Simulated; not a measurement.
Results of a calculation; reference values are marked as such.
Mn II, configuration [Ar] 3d(up 3, down 3) (spins set by hand, not the high-spin state).

Level of theory: scalar-relativistic Kohn-Sham, r2SCAN, spin-polarised, spherical densities, finite nucleus; meta-GGA in the generalised Kohn-Sham scheme; Fermi nuclear charge, rms radius 3.7057 fm (a radial shooting solver on a logarithmic mesh with Libxc functionals).

Energy parts (Ry):
total: -2316.44130
kinetic: 2342.03265
electron-nucleus: -5523.93619
Hartree: 969.76799
exchange-correlation: -104.30574

Orbitals (lengths in bohr, moments of r in powers of bohr; r(max) is where P^2 peaks):
orbital  occ.  eigenvalue (Ry)  <1/r>   r(max)
1s          2        -474.5095  24.92  0.03988
2s          2        -55.49008  5.323   0.2322
2p          6        -46.92987  5.206   0.1884
3s          2         -6.74961  1.646   0.7374
3p          6         -4.37040  1.502   0.7557
3d          6         -0.77260  1.075   0.7821

The highest occupied level is 3d at -10.512 eV. Summed over all electrons, <r^2> = 22.07 bohr^2, which gives a Langevin (diamagnetic) susceptibility term of -17.5 x 10^-6 cm^3/mol. The electron density at the nucleus is 1.324e+04 e/bohr^3 (large components only). The density falls to 0.001 e/bohr^3 at r = 3.55 bohr.

The calculation behind this needed 0.1 s of wall time on one thread (processor not recorded).
